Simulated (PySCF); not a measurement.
Al(H)3(NH3) (AlH₆N), SMILES N.[AlH3] (of its parts, which are bonded in the computed structure), neutral, multiplicity 1.

Coordinates come from a PBE0-D3(BJ)/def2-TZVP optimisation.

These are TDA-PBE0/def2-SVPD in PySCF values and carry that method's errors.

Vertical excitations; the highest root listed may be one member of a degenerate set. The molecule is in vacuum. State labels are in the subgroup Cs.

```csv
state,symmetry,energy (eV),λ (nm),f,main pairs
S1,A",5.82,213,0.014,HOMO→LUMO (degenerate set)
S2,A',5.82,213,0.014,HOMO−1→LUMO (degenerate set)
S3,A",7.33,169,0.031,HOMO→LUMO+1 (degenerate set)
S4,A',7.33,169,0.031,HOMO−1→LUMO+1 (degenerate set)
S5,A",7.47,166,0.000,"HOMO−1→LUMO+2 47 %, HOMO→LUMO+3 46 %"
S6,A',7.75,160,0.041,"HOMO→LUMO+2 39 %, HOMO−1→LUMO+3 39 %, HOMO−2→LUMO 19 %"
S7,A',7.81,159,0.002,"HOMO−1→LUMO+4, HOMO−1→LUMO+3, HOMO→LUMO+2 (degenerate set)"
S8,A",7.81,159,0.002,"HOMO→LUMO+4, HOMO→LUMO+3, HOMO−1→LUMO+2 (degenerate set)"
S9,A',7.89,157,0.110,HOMO−2→LUMO 77 %
S10,A",8.03,154,0.205,"HOMO→LUMO+4 50 %, HOMO−1→LUMO+2 21 %, HOMO→LUMO+3 21 %"
T1,A",5.59,222,0,HOMO→LUMO (degenerate set)
T2,A',5.59,222,0,HOMO−1→LUMO (degenerate set)
T3,A',6.93,179,0,"HOMO−1→LUMO+1, HOMO−1→LUMO+4 (degenerate set)"
T4,A",6.93,179,0,"HOMO→LUMO+1, HOMO→LUMO+4 (degenerate set)"
```
Triplets are in the Tamm–Dancoff approximation.
